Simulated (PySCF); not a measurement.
Species: C4H13NOSi2.
Numbering: `[CH3:1][O:2][SiH2:3][N:4]([SiH3:5])[CH:6]1[CH2:7][CH2:8]1` (hydrogens: H9, H10, H11 on C1; H12, H13 on Si3; H14, H15, H16 on Si5; H17 on C6; H18, H19 on C7; H20, H21 on C8)

A GFN2-xTB structure was refined with PBE0-D3(BJ)/def2-SVP geometry optimisation, gas phase (PySCF). Its GFN2-xTB values:

| coordinate | GFN2-xTB |
| --- | --- |
| C1–O2 | 1.392 Å |
| C1–H9 | 1.092 Å |
| O2–Si3 | 1.621 Å |
| Si3–N4 | 1.729 Å |
| Si3–H12 | 1.466 Å |
| N4–Si5 | 1.731 Å |
| N4–C6 | 1.432 Å |
| Si5–H14 | 1.466 Å |
| C6–C7 | 1.494 Å |
| C6–H17 | 1.082 Å |
| C7–C8 | 1.502 Å |
| C7–H18 | 1.080 Å |
| C7–H19 | 1.078 Å |
| C1–O2–Si3 | 125.7° |
| O2–Si3–N4 | 103.9° |
| Si3–N4–Si5 | 119.9° |
| Si3–N4–C6 | 118.9° |
| N4–C6–C7 | 122.9° |
| Si5–N4–C6 | 120.7° |
| C6–C7–C8 | 60.2° |
| C7–C6–C8 | 60.2° |

**Question.** How do these coordinates change at the PBE0-D3(BJ)/def2-SVP level?

**Answer.** 
| coordinate | PBE0-D3(BJ)/def2-SVP (Å or °) | change |
| --- | --- | --- |
| O2–Si3 | 1.665 | +0.044 |
| Si5–H14 | 1.497 | +0.031 |
| Si3–H12 | 1.492 | +0.026 |
| N4–Si5 | 1.751 | +0.020 |
| C6–H17 | 1.098 | +0.016 |
| C7–H19 | 1.093 | +0.015 |
| C1–H9 | 1.107 | +0.015 |
| N4–C6 | 1.445 | +0.013 |
| C7–H18 | 1.093 | +0.013 |
| C6–C7 | 1.502 | +0.008 |
| C1–O2 | 1.398 | +0.006 |
| Si3–N4 | 1.732 | +0.003 |
| C7–C8 | 1.500 | -0.002 |
| Si3–N4–Si5 | 125.0 | +5.1 |
| Si5–N4–C6 | 116.2 | -4.5 |
| O2–Si3–N4 | 108.4 | +4.5 |
| N4–C6–C7 | 119.8 | -3.1 |
| Si3–N4–C6 | 116.8 | -2.1 |
| C1–O2–Si3 | 125.0 | -0.7 |
| C7–C6–C8 | 60.0 | -0.2 |
| C6–C7–C8 | 60.0 | -0.2 |

The energy falls by 34.3 kJ/mol over 17 energy and gradient evaluations, the largest force component goes from 0.0197 to 3.8e-04 Eh/bohr, and the atoms move by 0.913 Å rms after alignment. The bond that changes most is O2–Si3 (silyl ether oxygen to oxygen-bound silicon), which lengthens by 0.044 Å. Bonds longer at the end by more than 0.005 Å: 18 of 21; shorter: 0. Among the dihedrals that turn most is H12–Si3–N4–Si5, from 57° to -18°. Rotational constants go from 2100, 957.1, 707.1 to 1890, 959.9, 712.8 MHz.

The run used 185 basis functions and 118 SCF cycles in all.

Stationary, but not proved a minimum. The numbers are those of one conformer.

Timing: the PBE0-D3(BJ)/def2-SVP geometry optimisation behind this (21 atoms in its input) needed 11 min of wall time on one thread (processor not recorded).
